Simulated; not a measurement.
Neutral arsenic, 33 electrons, occupied as [Ar] 3d10 4s2 4p3.

Calculated with a radial shooting solver on a logarithmic mesh with Libxc functionals: scalar-relativistic Kohn-Sham, PBE, spin-unpolarised, spherical densities, finite nucleus; Fermi nuclear charge, rms radius 4.0968 fm.

Energy parts (hartree):
part                       energy
total                 -2260.79156
kinetic                2304.28689
electron-nucleus      -5449.30490
Hartree                 967.83187
exchange-correlation    -83.60542

Orbitals (lengths in bohr, moments of r in powers of bohr; r(90%) holds 90 % of the orbital's charge):
orbital	occ.	eigenvalue (hartree)	<r^2>	r(90%)	<1/r>
1s	2	-430.6784	0.002786	0.0813	33.47
2s	2	-54.63679	0.04848	0.314	7.368
2p	6	-47.90840	0.03846	0.289	7.220
3s	2	-6.99351	0.4125	0.893	2.385
3p	6	-4.91257	0.4477	0.947	2.232
3d	10	-1.49370	0.5823	1.14	1.908
4s	2	-0.53265	4.337	2.92	0.6796
4p	3	-0.19091	7.762	4.01	0.5147

The highest occupied level is 4p at -5.195 eV. The density falls to 0.001 e/bohr^3 at r = 4.39 bohr. Summed over all electrons, <r^2> = 41.63 bohr^2, which gives a Langevin (diamagnetic) susceptibility term of -33 x 10^-6 cm^3/mol.

Run time: the calculation behind this took 0.14 s on one thread (processor not recorded).
